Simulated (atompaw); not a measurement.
Ce (Z = 58): PAW (atompaw) pseudisation with PBEsol, scalar-relativistic reference atom.

atompaw 4.2.0.5 was run on this input:

```
Ce 58
GGA-PBESOL scalarrelativistic loggrid 2001 logderivrange -5 5 251
6 6 5 4 0 0
6 0 1
6 1 0
5 2 1
4 3 1
0 0 0
c
c
c
c
v
v
c
c
c
v
v
c
c
v
v
3
3.00 2.80 2.40 2.35
n
n
y
-0.15
n
y
-0.3
n
custom rrkj gramschmidtortho sinc
4 -0.5 troulliermartins
2.15
2.10
2.70
3.00
3.00
3.00
2.00
2.00
PWSCFOUT
UPFDX 0.0125d0 UPFXMIN -7.d0 UPFZMESH 58.d0
END
```

Command:

```bash
atompaw < Ce.input > Ce.log
```

Output (summary file):

```
[... start of the log left out ...]
         rc =    3.0085632617919149
        irc =         1513
   rc_shape =    2.8129564624383452
    rc_vloc =    2.4099696749649926
    rc_core =    2.3618518912453457
   Vloc: Norm-conserving Troullier-Martins with l= 4;e=  -5.0000E-01
   Projector type: RRKJ pseudization + Gram-Schmidt ortho.
   Sinc^2 compensation charge shape zeroed at   2.8130E+00

 Number of basis functions     8
 No.   n  nodes  l      Energy         Cp coeff         Occ
  1    5    4    0   -0.3420323E+01  0.1000000E+01  0.2000000E+01
  2    6    5    0   -0.6260380E+00  0.4004861E-01  0.1000000E+01
  3    5    3    1   -0.2141124E+01  0.1000000E+01  0.6000000E+01
  4    6    4    1   -0.3998375E+00 -0.3161959E+00  0.0000000E+00
  5    5    2    2   -0.6309919E+00  0.1000000E+01  0.1000000E+01
  6  999    3    2   -0.1500000E+00  0.1310391E-01  0.0000000E+00
  7    4    0    3   -0.8337823E+00  0.1000000E+01  0.1000000E+01
  8  999    1    3   -0.3000000E+00  0.3189188E+00  0.0000000E+00

 Eigenvalues of overlap operator (in the basis of projectors):
    1       -2.47564975E-01
    2        5.32777734E-02
    3        2.05967181E-01
    4        1.00507442E+00
    5        2.69510485E+00
    6        5.98940724E+00
    7        1.94865318E+01
    8        2.58658686E+01

The overlap operator has at least one negative eigenvalue!
It might be not positive definite...
Program is stopping.
This probably means that your projectors are too similar
or that your PAW basis is incomplete.
Advice: try to change your input parameters (f.i. : reference energies).
```

The run stopped because the overlap operator built from these waves and projectors is not positive definite.

The run took about 16 s on one core of a shared server CPU.
